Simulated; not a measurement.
All-electron atom: Ac43+ in [Kr] 4d10. Method: Dirac Kohn-Sham, LB94 model potential, spin-unpolarised, spherical densities, finite nucleus; Fermi nuclear charge, rms radius 5.6697 fm; computed with a radial shooting solver on a logarithmic mesh with Libxc functionals.

Normalised radial functions P(r) = r R(r) (large component), r in bohr:

| r | 3d3/2 | 4p1/2 |
|---|---|---|
| 0.001308 | 0.0004 | 0.0608 |
| 0.001475 | 0.0006 | 0.0684 |
| 0.001663 | 0.0007 | 0.0770 |
| 0.001875 | 0.0010 | 0.0868 |
| 0.002114 | 0.0012 | 0.0981 |
| 0.002384 | 0.0016 | 0.1111 |
| 0.002688 | 0.0021 | 0.1259 |
| 0.00303 | 0.0028 | 0.1429 |
| 0.003417 | 0.0037 | 0.1625 |
| 0.003852 | 0.0049 | 0.1849 |
| 0.004343 | 0.0065 | 0.2105 |
| 0.004897 | 0.0087 | 0.2397 |
| 0.005521 | 0.0115 | 0.2730 |
| 0.006225 | 0.0153 | 0.3106 |
| 0.007019 | 0.0204 | 0.3530 |
| 0.007914 | 0.0272 | 0.4002 |
| 0.008923 | 0.0362 | 0.4523 |
| 0.01006 | 0.0482 | 0.5090 |
| 0.01134 | 0.0640 | 0.5698 |
| 0.01279 | 0.0848 | 0.6334 |
| 0.01442 | 0.1121 | 0.6981 |
| 0.01626 | 0.1476 | 0.7612 |
| 0.01833 | 0.1934 | 0.8191 |
| 0.02067 | 0.2522 | 0.8671 |
| 0.0233 | 0.3267 | 0.8991 |
| 0.02649 | 0.4270 | 0.9080 |
| 0.02986 | 0.5440 | 0.8841 |
| 0.03367 | 0.6862 | 0.8210 |
| 0.03796 | 0.8557 | 0.7111 |
| 0.0428 | 1.0533 | 0.5493 |
| 0.04826 | 1.2777 | 0.3338 |
| 0.05441 | 1.5245 | 0.0690 |
| 0.06135 | 1.7854 | -0.2333 |
| 0.06917 | 2.0479 | -0.5517 |
| 0.07799 | 2.2951 | -0.8555 |
| 0.08794 | 2.5067 | -1.1059 |
| 0.09915 | 2.6608 | -1.2597 |
| 0.1118 | 2.7364 | -1.2761 |
| 0.126 | 2.7167 | -1.1249 |
| 0.1421 | 2.5933 | -0.7962 |
| 0.1602 | 2.3691 | -0.3084 |
| 0.1807 | 2.0604 | 0.2880 |
| 0.2037 | 1.6957 | 0.9141 |
| 0.2297 | 1.3125 | 1.4763 |
| 0.259 | 0.9492 | 1.8869 |
| 0.292 | 0.6369 | 2.0858 |
| 0.3292 | 0.3932 | 2.0557 |
| 0.3712 | 0.2212 | 1.8268 |
| 0.4185 | 0.1121 | 1.4673 |
| 0.4718 | 0.0506 | 1.0621 |
| 0.532 | 0.0200 | 0.6884 |
| 0.5998 | 0.0068 | 0.3957 |
| 0.6763 | 0.0020 | 0.1993 |
| 0.7625 | 0.0005 | 0.0868 |
| 0.8597 | 0.0001 | 0.0321 |
| 0.9694 | 0.0000 | 0.0099 |
| 1.093 | 0.0000 | 0.0025 |

3d3/2: eigenvalue -5245.7 eV, 0 radial nodes, <r> = 0.140 bohr, 90 % of the charge inside 0.216 bohr. 4p1/2: eigenvalue -2796.5 eV, 2 radial nodes at r = 0.0560, 0.171 bohr, <r> = 0.314 bohr, 90 % of the charge inside 0.452 bohr.

The calculation behind this needed 0.1 s (wall time) on one thread (processor not recorded).
